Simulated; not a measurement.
Effect of the nuclear size on neutral oganesson, [Rn] 5f14 6d10 7s2 7p6. Calculated with a radial shooting solver on a logarithmic mesh with Libxc functionals: Dirac Kohn-Sham, exchange-only LDA, spin-unpolarised, spherical densities, finite nucleus; Fermi nuclear charge, rms radius 6.14 fm. The rms radius is varied about that value; shifts are against it.

rms radius (fm),total energy shift (eV),density at nucleus (e/bohr^3),1s1/2 shift (meV),2s1/2 shift (meV),6s1/2 shift (meV),6p1/2 shift (meV),7s1/2 shift (meV),7p1/2 shift (meV),7p3/2 shift (meV)
5.3744,-1170,6.998e+07,-402000,-92600,-539,-105,-93.6,-12.6,3.24
5.6567,-737,6.625e+07,-253000,-58100,-338,-65.8,-58.7,-7.92,2.04
6.1352,0,6.072e+07,0.000,0.000,0.000,0.000,0.000,0.000,0.000
6.5892,696,5.624e+07,239000,54800,319,62.4,55.3,7.51,-1.93
7.1168,1500,5.178e+07,515000,118000,686,135,119,16.2,-4.17

Slopes of the eigenvalues against <r^2> in GHz/fm^2, as finite differences over the two radii next to the reference (eigenvalue slopes, not the field-shift constants of lines): 1s1/2 1.04e+07, 2s1/2 2390000, 6s1/2 13900, 6p1/2 2710, 7s1/2 2410, 7p1/2 327, 7p3/2 -84.0.

Cost: 5 timed runs behind this needed 0.34 to 0.35 s of wall time each (median 0.34 s), on one thread (processor not recorded).
